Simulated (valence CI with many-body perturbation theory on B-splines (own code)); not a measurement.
Fm LXXXVI: calculated level list

Level of theory: relativistic CI+MBPT: five valence electrons over a frozen Dirac-Fock core [Ne], a basis of 11 s, 11 p, 10 d, 8 f, 5 g, 2 h functions for each j, with the one-electron correlation potential Σ1, the two-electron term Σ2, the three-electron term Σ3, Breit, model QED; selected CI, second order for the rest, scaled by the run's own slope (own B-spline code, finite nucleus).

The last digits are not significant, and no measured levels were compared; by estimate large intervals hold to a few tenths of a per cent, small ones and those within an open d or f shell to about a per cent. Among the levels kept, up to 3500 cm⁻¹ of a level comes from second order outside the variational space, and about a tenth of that is noise between levels of different J, which matters for small intervals.

Levels 46 to 90 of 175, with energies above the lowest level, (3s^2 3p1/2^2 3p3/2) J=3/2. "Leading %" is the weight of the configuration and term that name the level; weights of strongly mixed levels are sums over their largest components and can fall short, so below about 35 % the name and the second component can differ from the true leading terms, or belong to a minority configuration. In the jj column 3d3/2^4 stands for four electrons in 3d with j = 3/2.

```csv
No.,Configuration,Term,J,E (× 10³ cm⁻¹),Leading %,Leading jj,g,Second component
46,3s 3p3 3d,2P°,3/2,21009,25,3s 3p1/2^2 3p3/2 3d5/2 (77 %),1.341,10 % 3s 3p3 3d 4P°
47,3s2 3p 3d2,4G°,5/2,21038,14,3s^2 3p1/2 3d3/2 3d5/2 (63 %),1.046,12 % 3s2 3p 3d2 2F°
48,3s2 3p 3d2,4D°,3/2,21074,43,3s^2 3p1/2 3d3/2 3d5/2 (96 %),1.125,18 % 3s2 3p 3d2 2D°
49,3s2 3p 3d2,2H°,9/2,21107,56,3s^2 3p1/2 3d3/2 3d5/2 (99 %),0.989,31 % 3s2 3p 3d2 2G°
50,3s2 3p 3d2,4P°,1/2,21119,44,3s^2 3p1/2 3d3/2 3d5/2 (89 %),1.665,26 % 3s2 3p 3d2 4D°
51,3s2 3p 3d2,4D°,5/2,21608,13,3s^2 3p1/2 3d3/2 3d5/2 (69 %),1.133,13 % 3s2 3p 3d2 4F°
52,3s2 3p 3d2,2F°,7/2,21623,41,3s^2 3p1/2 3d3/2 3d5/2 (81 %),1.098,24 % 3s2 3p 3d2 2G°
53,3s2 3p 3d2,2P°,3/2,21713,22,3s^2 3p1/2 3d3/2 3d5/2 (75 %),1.296,17 % 3s2 3p 3d2 4D°
54,3s 3p2 3d2,4F,7/2,23342,30,3s 3p1/2^2 3d3/2 3d5/2 (99 %),1.190,13 % 3s 3p2 3d2 6F
55,3s 3p2 3d2,4F,5/2,23381,24,3s 3p1/2^2 3d3/2 3d5/2 (99 %),1.148,14 % 3s 3p2 3d2 6G
56,3s 3p2 3d2,4P,3/2,23471,30,3s 3p1/2^2 3d3/2 3d5/2 (100 %),1.531,22 % 3s 3p2 3d2 6D
57,3s 3p2 3d2,2G,9/2,23544,31,3s 3p1/2^2 3d3/2 3d5/2 (99 %),1.144,14 % 3s 3p2 3d2 4F
58,3s 3p2 3d2,2F,5/2,23582,25,3s 3p1/2^2 3d3/2 3d5/2 (99 %),1.094,12 % 3s 3p2 3d2 4G
59,3s 3p2 3d2,2G,7/2,23649,35,3s 3p1/2^2 3d3/2 3d5/2 (100 %),0.924,22 % 3s 3p2 3d2 4H
60,3s 3p2 3d2,2P,3/2,23684,23,3s 3p1/2^2 3d3/2 3d5/2 (99 %),1.094,8 % 3s 3p2 3d2 4D
61,3s 3p2 3d2,2P,1/2,23754,34,3s 3p1/2^2 3d3/2 3d5/2 (99 %),1.274,21 % 3s 3p2 3d2 4D
62,3s2 3p 3d2,4D°,7/2,23793,40,3s^2 3p1/2 3d5/2^2 (98 %),1.229,28 % 3s2 3p 3d2 2F°
63,3s2 3p 3d2,2G°,9/2,23839,37,3s^2 3p1/2 3d5/2^2 (100 %),1.110,26 % 3s2 3p 3d2 4G°
64,3s2 3p 3d2,2P°,3/2,23926,29,3s^2 3p1/2 3d5/2^2 (99 %),1.295,24 % 3s2 3p 3d2 2D°
65,3s2 3p 3d2,2F°,5/2,23951,39,3s^2 3p1/2 3d5/2^2 (99 %),1.072,29 % 3s2 3p 3d2 2D°
66,3s2 3p 3d2,2P°,1/2,24252,70,3s^2 3p1/2 3d5/2^2 (99 %),0.628,21 % 3s2 3p 3d2 4D°
67,3s2 3p3,2P°,3/2,25770,50,3s^2 3p3/2^3 (99 %),1.302,28 % 3s2 3p3 2D°
68,3s 3p2 3d2,4F,9/2,26132,35,3s 3p1/2^2 3d5/2^2 (99 %),1.259,13 % 3s 3p2 3d2 6D
69,3s 3p2 3d2,4P,5/2,26309,23,3s 3p1/2^2 3d5/2^2 (100 %),1.334,16 % 3s 3p2 3d2 2D
70,3s 3p2 3d2,2F,7/2,26387,27,3s 3p1/2^2 3d5/2^2 (99 %),1.080,10 % 3s 3p2 3d2 2G
71,3s 3p2 3d2,2D,3/2,26458,27,3s 3p1/2^2 3d5/2^2 (99 %),1.039,15 % 3s 3p2 3d2 4F
72,3s 3p2 3d2,4P,1/2,26677,42,3s 3p1/2^2 3d5/2^2 (99 %),1.960,20 % 3s 3p2 3d2 2S
73,3s 3p4,4P,3/2,27829,65,3s 3p1/2 3p3/2^3 (81 %),1.460,16 % 3s 3p4 2D
74,3s 3p4,2D,5/2,28077,58,3s 3p1/2 3p3/2^3 (84 %),1.279,27 % 3s 3p4 4P
75,3s 3p4,2P,1/2,28266,37,3s 3p1/2 3p3/2^3 (57 %),1.483,20 % 3s 3p4 4P
76,3s 3p4,2P,3/2,28306,31,3s 3p1/2 3p3/2^3 (69 %),1.183,19 % 3s 3p4 4P
77,3s2 3p2 3d,2F,7/2,28615,41,3s^2 3p3/2^2 3d3/2 (99 %),1.080,29 % 3s2 3p2 3d 2G
78,3s2 3p2 3d,2D,5/2,28680,25,3s^2 3p3/2^2 3d3/2 (85 %),1.141,23 % 3s2 3p2 3d 4D
79,3s2 3p2 3d,4D,3/2,28781,24,3s^2 3p3/2^2 3d3/2 (76 %),1.109,15 % 3s2 3p2 3d 4P
80,3s2 3p2 3d,4P,1/2,28831,32,3s^2 3p3/2^2 3d3/2 (58 %),1.632,28 % 3s 3p4 2P
81,3s2 3p2 3d,2D,3/2,28941,49,3s^2 3p3/2^2 3d3/2 (74 %),0.831,16 % 3s 3p4 2D
82,3s 3p3 3d,6D°,3/2,30232,30,3s 3p1/2 3p3/2^2 3d3/2 (88 %),1.248,20 % 3s 3p3 3d 4D°
83,3s 3p3 3d,6D°,1/2,30326,47,3s 3p1/2 3p3/2^2 3d3/2 (98 %),2.156,20 % 3s 3p3 3d 4D°
84,3s 3p3 3d,4F°,5/2,30362,36,3s 3p1/2 3p3/2^2 3d3/2 (97 %),1.188,25 % 3s 3p3 3d 6D°
85,3s 3p3 3d,4G°,7/2,30500,37,3s 3p1/2 3p3/2^2 3d3/2 (99 %),1.151,18 % 3s 3p3 3d 4F°
86,3s 3p3 3d,2G°,9/2,30659,49,3s 3p1/2 3p3/2^2 3d3/2 (99 %),1.131,39 % 3s 3p3 3d 4G°
87,3p5,2P°,3/2,30683,31,3s 3p1/2 3p3/2^2 3d3/2 (61 %),1.161,12 % 3s 3p3 3d 4F°
88,3s 3p3 3d,4F°,3/2,30770,31,3s 3p1/2 3p3/2^2 3d3/2 (79 %),0.969,14 % 3p5 2P°
89,3s 3p3 3d,2F°,7/2,30854,29,3s 3p1/2 3p3/2^2 3d3/2 (83 %),1.156,17 % 3s 3p3 3d 4F°
90,3s 3p3 3d,4D°,1/2,30887,45,3s 3p1/2 3p3/2^2 3d3/2 (78 %),0.518,14 % 3s2 3p 3d2 4D°
```

The calculation behind this took 2.1 min of wall time on one thread of Intel Xeon Platinum 8488C (Sapphire Rapids). The host was shared with other jobs, which can slow a run.
